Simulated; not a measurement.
Isolated molecules relaxed with PBE0-D4/def2-TZVP; ΔE leaves out vibrations. CCSD(T)/CBS adds triple-zeta CCSD(T) − MP2 to the extrapolated MP2 energy (def2 sets, frozen cores). Functionals use def2-TZVPP. B3LYP here is the variant with VWN-RPA as its local correlation; programs differ in this. def2 core potentials past Kr. For In outer-core shells are correlated without core-valence functions, which leaves a few kJ/mol of doubt a bond. Each species was taken in one conformer, which may not be the lowest.

`C[O][In]([SH])[SH]` + `BNC` → `BN(C)C` + `[OH][In]([SH])[SH]`  (substitution at a C–O bond)

`C[O][In]([SH])[SH]`:

```xyz
10

C     1.203    0.711   -0.921
O     0.122    0.987   -0.071
In   -0.964   -0.458    0.740
S    -2.725    0.273    2.132
S    -0.398   -2.708    0.245
H     1.992    0.123   -0.431
H     1.651    1.661   -1.232
H     0.903    0.176   -1.833
H    -2.407    1.562    1.915
H     0.623   -2.327   -0.544
```

`BNC`:

Z-matrix (Å, degrees):
```
C
N 1 1.444
H 1 1.090 2 109.0
H 1 1.094 2 111.6 3 119.5
H 1 1.094 2 111.6 3 -119.5
B 2 1.383 1 126.9 3 0.1
H 2 1.008 1 113.9 3 -179.9
H 6 1.197 2 118.8 1 180.0
H 6 1.199 2 118.9 1 -0.0
```

`BN(C)C`:

Z-matrix (Å, degrees):
```
C
N 1 1.445
H 1 1.096 2 110.9
H 1 1.088 2 109.9 3 -120.3
H 1 1.096 2 110.9 3 119.4
C 2 1.445 1 113.1 3 -59.7
B 2 1.385 1 123.4 3 120.3
H 6 1.096 2 110.9 1 59.7
H 6 1.096 2 110.9 1 -59.6
H 6 1.088 2 109.9 1 -180.0
H 7 1.198 2 118.9 1 -180.0
H 7 1.198 2 118.9 1 0.0
```

`[OH][In]([SH])[SH]`:

```xyz
7

O    -1.300   -0.358    1.450
In    0.027    0.052    0.042
S    -0.136   -1.293   -1.897
S     1.615    1.783    0.381
H    -1.217    0.198    2.228
H    -1.175   -1.977   -1.386
H     2.187    1.595   -0.820
```

```csv
level,ΔE (kcal/mol),difference from CCSD(T)/CBS
PBE-D4,-8.7,0.9
revPBE-D4,-9.2,0.4
BLYP-D4,-7.9,1.7
r2SCAN-D4,-8.7,0.9
B97M-V,-8.4,1.2
B3LYP-D4,-8.1,1.5
BHLYP-D4,-8.1,1.5
ωB97M-V,-9.1,0.5
B2PLYP,-8.8,0.8
B3LYP,-7.8,1.8
CAM-B3LYP,-8.4,1.2
LC-ωPBE,-9.2,0.4
CCSD/def2-SVP,-7.6,2.0
SCS-MP2/def2-TZVPP,-9.7,-0.1
MP2/def2-QZVPP,-10.7,-1.1
MP2/CBS(def2),-10.8,-1.2
CCSD(T)/CBS,-9.6,0
```

Largest T1 diagnostic among the species: 0.015.

From BLYP to BHLYP (50 % exact exchange), in def2-TZVPP and without D4, ΔE moves by −0.8 kcal/mol. At CCSD(T), def2-SVP lies +1.8 kcal/mol from the extrapolated value and def2-TZVPP +0.1 kcal/mol. Leaving LDA and LC-ωPBE aside and taking each functional with its dispersion term where it has one, the values, not all of them listed here, spread over 1.9 kcal/mol, from PBE-QIDH to BLYP-D4. LDA lies −1.6 kcal/mol from PBE without D4.

CCSD(T)/CBS has its own doubt, a few kJ/mol and more with outer-core shells, so smaller differences from it don't rank the levels.

Wall times of runs on species here (7 to 12 atoms): revPBE-D4/def2-TZVPP single point (4 runs), 0.75 to 4.9 s each; PBE-D4/def2-TZVPP single point (4 runs), 0.9 to 6.5 s each; CCSD(T)/def2-SVP single point (4 runs), 0.6 to 11 s each; B3LYP-D4/def2-TZVPP single point (4 runs), 1.1 to 9.5 s each; MP2/def2-QZVPP single point (4 runs), 4.6 to 55 s each; PBE0-D4/def2-TZVP vibrational analysis (4 runs), 28 s to 5 min each. They ran on 2 to 4 threads of Arm Neoverse V1 or Arm Neoverse V2 (where recorded). Some hosts were shared with other jobs. The program was a development build.
